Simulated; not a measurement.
(1) Predict a relaxed structure of Cu(NCMe)(OMe) (C3H6CuNO), charge 0, singlet, at r2SCAN-D4/def2-SVP.

## Answers

(1) 
Cartesian coordinates in Å:
```
C -0.4615 -2.0259 0.5001
C -1.0084 -3.2831 0.9604
C 0.8496 3.3340 -0.8740
Cu 0.6311 0.5532 -0.4288
N -0.0209 -1.0115 0.1267
O 1.3506 2.0547 -1.0132
H -0.4066 -4.1214 0.5764
H -2.0441 -3.4041 0.6062
H -1.0057 -3.3248 2.0610
H -0.1521 3.4861 -1.3426
H 1.5255 4.0742 -1.3579
H 0.7425 3.6686 0.1857
```
The metal has 2 neighbours: N 1.78 Å, O 1.76 Å. This is one stationary point.

Run time: the r2SCAN-D4/def2-SVP relaxation behind this (12 atoms in its input) took 13 s of wall time on 4 threads of AMD EPYC 9R14. The host was shared with other jobs. The program was a development build.
